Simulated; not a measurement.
Bh-, 108 electrons, occupied as [Rn] 5f14 6d6 7s2.

Method: scalar-relativistic Kohn-Sham, r2SCAN, spin-polarised, spherical densities, finite nucleus; open shells are filled with parallel spins first (spin-orbit coupling, left out, can overturn this in heavy ions); meta-GGA in the generalised Kohn-Sham scheme; Fermi nuclear charge, rms radius 5.97 fm (estimated from 0.836 A^(1/3) + 0.57 fm); hard spherical wall at 15 bohr; computed with a radial shooting solver on a logarithmic mesh with Libxc functionals.

Energy parts (Ry):
| part | energy |
|---|---|
| total | -82970.2765 |
| kinetic | 105831.0099 |
| electron-nucleus | -217613.6697 |
| Hartree | 30062.9259 |
| exchange-correlation | -1250.5427 |

Orbitals (lengths in bohr, moments of r in powers of bohr; <r^-3> diverges for s and p1/2; r(max) is where P^2 peaks):
| orbital | occ. | eigenvalue (Ry) | r(max) | <r^-3> | <r> | <r^4> |
|---|---|---|---|---|---|---|
| 1s up | 1 | -12496.99 | 0.005937 | - | 0.01069 | 8.311e-08 |
| 1s down | 1 | -12497.00 | 0.005937 | - | 0.01069 | 8.311e-08 |
| 2s up | 1 | -2490.675 | 0.03746 | - | 0.04482 | 0.00001044 |
| 2s down | 1 | -2490.664 | 0.03746 | - | 0.04482 | 0.00001044 |
| 2p up | 3 | -1929.959 | 0.03389 | 93310 | 0.04411 | 0.00001161 |
| 2p down | 3 | -1929.950 | 0.03389 | 93310 | 0.04411 | 0.00001161 |
| 3s up | 1 | -659.4560 | 0.1076 | - | 0.1164 | 0.0003685 |
| 3s down | 1 | -659.4553 | 0.1076 | - | 0.1164 | 0.0003685 |
| 3p up | 3 | -508.3761 | 0.1146 | 24110 | 0.1246 | 0.0005120 |
| 3p down | 3 | -508.3751 | 0.1146 | 24110 | 0.1246 | 0.0005120 |
| 3d up | 5 | -407.1898 | 0.09472 | 2256 | 0.1146 | 0.0004085 |
| 3d down | 5 | -407.1845 | 0.09472 | 2256 | 0.1146 | 0.0004085 |
| 4s up | 1 | -183.3290 | 0.2385 | - | 0.2488 | 0.006953 |
| 4s down | 1 | -183.3230 | 0.2385 | - | 0.2488 | 0.006953 |
| 4p up | 3 | -134.2325 | 0.2629 | 6859 | 0.2754 | 0.01072 |
| 4p down | 3 | -134.2285 | 0.2629 | 6859 | 0.2754 | 0.01072 |
| 4d up | 5 | -95.49952 | 0.2655 | 601.7 | 0.2845 | 0.01310 |
| 4d down | 5 | -95.49365 | 0.2655 | 601.7 | 0.2845 | 0.01310 |
| 4f up | 7 | -58.21973 | 0.2254 | 140.3 | 0.2720 | 0.01242 |
| 4f down | 7 | -58.21360 | 0.2254 | 140.3 | 0.2720 | 0.01242 |
| 5s up | 1 | -44.65373 | 0.4802 | - | 0.4983 | 0.1069 |
| 5s down | 1 | -44.63418 | 0.4802 | - | 0.4983 | 0.1070 |
| 5p up | 3 | -28.68142 | 0.5435 | 1854 | 0.5704 | 0.1880 |
| 5p down | 3 | -28.66618 | 0.5436 | 1852 | 0.5706 | 0.1882 |
| 5d up | 5 | -14.90007 | 0.6001 | 141.4 | 0.6493 | 0.3388 |
| 5d down | 5 | -14.88827 | 0.6002 | 141.3 | 0.6493 | 0.3379 |
| 5f up | 7 | -2.22734 | 0.6848 | 21.47 | 0.8331 | 1.249 |
| 5f down | 7 | -2.19514 | 0.6845 | 21.68 | 0.8265 | 1.176 |
| 6s up | 1 | -6.82000 | 0.9791 | - | 1.061 | 2.260 |
| 6s down | 1 | -6.75440 | 0.9764 | - | 1.052 | 2.166 |
| 6p up | 3 | -2.88098 | 1.194 | 311.8 | 1.346 | 6.248 |
| 6p down | 3 | -2.71892 | 1.184 | 327.1 | 1.324 | 5.836 |
| 6d up | 5 | 0.02921 | 1.676 | 9.958 | 2.278 | 91.61 |
| 6d down | 1 | 0.22235 | 1.675 | 5.866 | 4.515 | 2784 |
| 6f up | 0 | 0.35973 | 10.76 | 0.001404 | 10.35 | 13720 |
| 6f down | 0 | 0.32452 | 10.88 | 0.001216 | 10.47 | 14160 |
| 7s up | 1 | -0.20961 | 2.449 | - | 2.931 | 159.8 |
| 7s down | 1 | -0.05472 | 2.625 | - | 3.386 | 342.6 |
| 7p up | 0 | 0.20882 | 6.747 | 6.368 | 7.158 | 5315 |
| 7p down | 0 | 0.19418 | 9.353 | 1.923 | 8.514 | 8274 |
| 7d up | 0 | 0.29544 | 10.29 | 0.1825 | 9.858 | 11970 |
| 7d down | 0 | 0.27589 | 10.76 | 2.941 | 8.263 | 10430 |

The highest occupied level is 6d down at 3.025 eV. The configuration is held as typed, so some empty levels lie below it. The spin density at the nucleus is 120.6 e/bohr^3 (1s 1.2, 2s -9.9, 3s 5.3, 4s 10.6, 5s 0.8, 6s -161.0, 7s 273.6). The density falls to 0.001 e/bohr^3 at r = 5.05 bohr. The electron density at the nucleus is 2.566e+07 e/bohr^3 (large components only). The pressure on the wall is 0.0193 GPa. Summed over all electrons, <r^2> = 123.1 bohr^2, which gives a Langevin (diamagnetic) susceptibility term of -97.5 x 10^-6 cm^3/mol.

Cost: the run behind this took 0.53 s of wall time on one thread (processor not recorded).
